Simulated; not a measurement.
Calculated with an electronic-structure code (gas phase, PBE0-D4/def2-TZVP geometries, no zero-point term in ΔE). CBS: MP2 limit from def2 TZ/QZ plus the TZ coupled-cluster correction, frozen cores. This one scheme is used for every species. Functionals use def2-TZVPP. B3LYP here is the variant with VWN-RPA as its local correlation; programs differ in this. HSE06 is defined as in plane-wave codes. For Ge outer-core shells are correlated without core-valence functions, which leaves a few kJ/mol of doubt a bond. Scalar relativity is left out up to krypton. Each species was taken in one conformer, which may not be the lowest.

`[AlH2][CH2][SiH2][GeH3]` + NH₃ → `[AlH2][CH2][SiH3]` + `[NH2][GeH3]`  (formal exchange of groups at the Si–Ge bond)

| level | ΔE (kJ/mol) | difference from CCSD(T)/CBS |
| --- | --- | --- |
| LDA (SPW92) | 55.5 | 23.6 |
| PBE-D4 | 48.4 | 16.5 |
| BLYP-D4 | 30.9 | -1.0 |
| r2SCAN-D4 | 37.9 | 6.0 |
| B97M-V | 31.3 | -0.6 |
| PBE0-D4 | 43.8 | 11.9 |
| B3LYP-D4 | 29.1 | -2.8 |
| r2SCANh-D4 | 37.4 | 5.5 |
| r2SCAN0-D4 | 36.5 | 4.6 |
| HSE06-D4 | 43.7 | 11.8 |
| BHLYP-D4 | 24.4 | -7.5 |
| CAM-B3LYP-D4 | 21.6 | -10.3 |
| ωB97X-V | 25.9 | -6.0 |
| ωB97M-V | 30.0 | -1.9 |
| B2PLYP | 18.6 | -13.3 |
| PBE | 41.4 | 9.5 |
| revPBE | 34.0 | 2.1 |
| BLYP | 17.9 | -14.0 |
| r2SCAN | 36.1 | 4.2 |
| PBE0 | 37.5 | 5.6 |
| B3LYP | 17.8 | -14.1 |
| r2SCANh | 35.3 | 3.4 |
| r2SCAN0 | 34.2 | 2.3 |
| HSE06 | 37.5 | 5.6 |
| BHLYP | 11.8 | -20.1 |
| CAM-B3LYP | 14.7 | -17.2 |
| LC-ωPBE | 28.6 | -3.3 |
| RPA@PBE/def2-TZVPP | 20.2 | -11.7 |
| HF/def2-SVP | -13.4 | -45.3 |
| MP2/def2-SVP | 9.4 | -22.5 |
| CCSD/def2-SVP | 10.0 | -21.9 |
| HF/def2-TZVPP | -10.4 | -42.3 |
| SCS-MP2/def2-TZVPP | 14.5 | -17.4 |
| CCSD/def2-TZVPP | 21.6 | -10.3 |
| CCSD(T)/def2-TZVPP | 26.4 | -5.5 |
| HF/def2-QZVPP | -11.1 | -43.0 |
| MP2/def2-QZVPP | 26.4 | -5.5 |
| SCS-MP2/def2-QZVPP | 16.8 | -15.1 |
| MP2/CBS(def2) | 29.0 | -2.9 |
| CCSD/CBS(def2) | 27.1 | -4.8 |
| CCSD(T)/CBS | 31.9 | 0 |

Largest T1 diagnostic among the species: 0.012.

In def2-TZVPP, CCSD(T) changes the Hartree–Fock value by +36.8 kJ/mol (the triples alone add +4.8 kJ/mol) and MP2 changes it by +33.9 kJ/mol. Leaving LDA and LC-ωPBE aside and taking each functional with its dispersion term where it has one, the values spread over 29.7 kJ/mol, from B2PLYP to PBE-D4. LDA lies +14.1 kJ/mol from PBE without D4.

CCSD(T)/CBS has its own doubt, a few kJ/mol and more with outer-core shells, so smaller differences from it don't rank the levels.

Wall times of runs on species here (4 to 13 atoms): BLYP-D4/def2-TZVPP single point (4 runs), 0.46 to 2.8 s each; BHLYP-D4/def2-TZVPP single point (4 runs), 0.97 to 4.4 s each; B3LYP-D4/def2-TZVPP single point (4 runs), 0.83 to 6.5 s each; r2SCAN0-D4/def2-TZVPP single point (4 runs), 0.86 to 7 s each; PBE0-D4/def2-TZVP relaxation (4 runs), 2.4 s to 2.1 min each; PBE0-D4/def2-TZVP vibrational analysis (4 runs), 7.5 s to 3.5 min each. They ran on 2 to 4 threads of various AMD EPYC, Arm Neoverse and Intel Xeon processors (where recorded). Some hosts were shared, so the times are rough. The program was a development build.
